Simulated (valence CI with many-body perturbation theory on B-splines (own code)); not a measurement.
Results of a calculation; reference values are marked as such.
Cf XXXIV: what each term of the Hamiltonian does

Level of theory: configuration interaction combined with many-body perturbation theory (CI+MBPT): five valence electrons over a frozen Dirac-Fock core [Kr] 4d10 4f14, a basis of 9 s, 9 p, 8 d, 6 f, 3 g, 1 h functions for each j, with the one-electron correlation potential Σ1, the two-electron term Σ2, the three-electron term Σ3, Breit, model QED; selected CI, second order for the rest (own B-spline code, finite nucleus).

No measured spectrum was set against this ion. As an estimate, large intervals hold to a few tenths of a per cent, small ones and those within an open d or f shell to about a per cent. The list stops below the first excitations out of the core.

Each rung adds one term. CI alone is the Dirac-Coulomb CI over the frozen core; QED comes last and gives the full result, which names the levels. Energies are above (5s^2 5p1/2^2 5p3/2) J=3/2 on the same rung, in cm⁻¹.

Levels are named by their leading jj configuration (3d3/2^4 stands for four electrons in 3d with j = 3/2), which in mixed levels can hold well under half, so a name can repeat and another be missing.

```csv
Level,CI alone,Σ1,Σ2,Σ3,Breit,QED,Full
(5s^2 5p1/2 5p3/2^2) J=3/2,820830,+6087,+5412,+342,-9152,+318,823837
(5s^2 5p1/2 5p3/2^2) J=5/2,851549,+6104,+4516,+178,-9268,+315,853394
(5s^2 5p1/2 5p3/2^2) J=1/2,891190,+6138,+3259,+30,-9113,+314,891819
(5s^2 5p1/2^2 5d3/2) J=3/2,994412,+2408,+748,+87,-1666,-1902,994087
(5s^2 5p1/2^2 5d5/2) J=5/2,1186860,+3765,-2570,+196,-4035,-1620,1182590
(5s 5p1/2^2 5p3/2^2) J=5/2,1468630,+6189,+5586,+399,-3553,-7195,1470060
(5s 5p1/2^2 5p3/2^2) J=1/2,1553790,+6344,+1767,+135,-3544,-7207,1551290
(5s 5p1/2^2 5p3/2^2) J=3/2,1565110,+6399,-1839,+161,-3787,-7049,1559000
(5s^2 5p3/2^3) J=3/2,1718030,+12215,+8576,+240,-18171,+600,1721490
```

The middle columns are the shifts that each term adds.

Question: How does the ionisation energy move along the ladder, and which term matters most?

Answer: CI alone 1113.8, + Σ1 1116.0, + Σ2 1116.9, + Σ3 1116.7, + Breit 1115.8, + QED 1115.7 eV. The largest step is Σ1, 2.3 eV. NIST lists 1120 ± 60 eV (theoretical).

Timing: the calculation behind this took 3.5 min of wall time on one thread of Intel Xeon Platinum 8375C (Ice Lake). The host was shared with other jobs, which can slow a run.
